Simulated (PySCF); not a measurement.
Method: PBE0/pcSseg-1 in PySCF (dipole) on a GFN2-xTB geometry, gas phase. One conformer each; commonest isotopes, rigid rotors.

Species:
1. `[CH3:1][c:2]1[s:3][cH:4][p:5][c:6]1[CH:7]([CH3:8])[CH3:9]` with P5–C6–C7–C8 81°
2. `[CH3:1][CH2:2][C:3](=[S:4])[N:5]([CH3:6])[CH2:7][CH3:8]` with C1–C2–C3–S4 -4°, C2–C3–N5–C6 4°, C3–N5–C7–C8 -92°
3. `[CH3:1][CH2:2][O:3]/[CH:4]=[C:5]1\[CH2:6][CH2:7][C@H:8]([Cl:9])[CH2:10]1` with C1–C2–O3–C4 -174°, C2–O3–C4–C5 -178°, C4–C5–C6–C7 -169°, C5–C6–C7–C8 -31°, C6–C7–C8–Cl9 162°, C7–C8–C10–C5 -33°
4. `[CH2:1]=[CH:2][C:3]1=[C:4]([CH3:5])[P:6]1[CH2:7][S:8][CH3:9]` with C1–C2–C3–C4 175°, C4–P6–C7–S8 39°, P6–C7–S8–C9 64°
5. `[CH3:1][P:2]([CH3:3])(=[NH:4])[N:5]([SiH3:6])[SiH3:7]` with C1–P2–N5–Si6 -135°
6. `[CH2:1]=[CH:2][C@@H:3]([Cl:4])[C:5]([CH3:6])([CH3:7])[CH2:8][CH:9]=[O:10]` with C1–C2–C3–Cl4 -22°, C2–C3–C5–C6 -61°, C3–C5–C8–C9 -59°, C5–C8–C9–O10 2°

Rotational constants (MHz) and dipole components (D):

| set | A | B | C | μa | μb | μc |
| --- | --- | --- | --- | --- | --- | --- |
| P | 1659 | 1395 | 977.3 | 1.59 | 2.65 | 0.48 |
| Q | 4488 | 382.7 | 359.8 | 3.12 | 0.57 | 0.50 |
| R | 1768 | 1002 | 729.6 | 0.28 | 1.85 | 0.13 |
| S | 1528 | 896.2 | 782.6 | 0.43 | 1.83 | 1.80 |
| T | 1881 | 751.6 | 662.3 | 0.23 | 0.77 | 0.18 |
| U | 2468 | 1254 | 906.9 | 2.13 | 4.18 | 0.11 |

**Question.** Which set belongs to which species?

**Answer.** P = 5, Q = 3, R = 1, S = 6, T = 4, U = 2.

- 1 (set R): mass 158.0 u, 9 heavy atoms, longest extent 6.7 Å, C1, asymmetric top, Ia, Ib, Ic = 285.8, 504.6, 692.7 u·Å².
- 2 (set U): mass 131.1 u, 8 heavy atoms, longest extent 7.6 Å, C1, asymmetric top, Ia, Ib, Ic = 204.7, 403.1, 557.3 u·Å².
- 3 (set Q): mass 160.1 u, 10 heavy atoms, longest extent 9.6 Å, C1, near-prolate asymmetric top, Ia, Ib, Ic = 112.6, 1320.6, 1404.5 u·Å².
- 4 (set T): mass 158.0 u, 9 heavy atoms, longest extent 8.4 Å, C1, asymmetric top, Ia, Ib, Ic = 268.6, 672.4, 763.1 u·Å².
- 5 (set P): mass 152.0 u, 7 heavy atoms, longest extent 6.2 Å, C1, asymmetric top, Ia, Ib, Ic = 304.7, 362.2, 517.1 u·Å².
- 6 (set S): mass 160.1 u, 10 heavy atoms, longest extent 7.6 Å, C1, asymmetric top, Ia, Ib, Ic = 330.8, 563.9, 645.8 u·Å².

Point groups hold within 0.08 Å; constants that symmetry makes equal can differ a little in the computed geometry, and forbidden dipole components can keep a residue. No structure here is proved a minimum.

Run times: 6 timed runs behind this (PBE0/pcSseg-1 NMR shielding; inputs of 20 to 23 atoms) took 37 s to 2.2 min of wall time each (median 69 s), on one thread of Arm Neoverse V2 or Intel Xeon Platinum 8259CL (where recorded). Some hosts were shared with other jobs, which can slow a run.
